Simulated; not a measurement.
Gas-phase electronic energies from the program, PBE0-D4/def2-TZVP geometries. CBS: MP2 limit from def2 TZ/QZ plus the TZ coupled-cluster correction, frozen cores. DFT in def2-TZVPP. def2 core potentials past Kr. For In outer-core shells are correlated without core-valence functions, which leaves a few kJ/mol of doubt a bond.

`[F][In]([F])[Cl]` + `[CH3][In]([Cl])[Cl]` → `[F][In]([Cl])[Cl]` + `[CH3][In]([F])[Cl]`  (redistribution)

```tsv
species	r2SCAN0-D4 energy (Eh)
`[F][In]([F])[Cl]`	-850.12493
`[CH3][In]([Cl])[Cl]`	-1150.54521
`[F][In]([Cl])[Cl]`	-1210.49976
`[CH3][In]([F])[Cl]`	-790.17337
```

Q: Work out ΔE.

A: ΔE = (-1210.49976) + (-790.17337) − (-850.12493) − (-1150.54521) = -0.00299 Eh = -0.08 eV. CCSD(T)/CBS gives -0.08 eV.

Largest T1 diagnostic among the species: 0.016.

Leaving LDA and LC-ωPBE aside and taking each functional with its dispersion term where it has one, the values, not all of them listed here, spread over 0.02 eV, from CAM-B3LYP-D4 to PBE-QIDH.

Wall-clock times of runs on species here (4 to 7 atoms): PBE0-D4/def2-TZVPP single point (4 runs), 1.9 to 2.8 s each; PBE0-D4/def2-TZVP vibrational analysis (4 runs), 41 s to 1.7 min each. They ran on 2 to 4 threads of Arm Neoverse V1 (where recorded). Some hosts were shared, and the program was a development build.
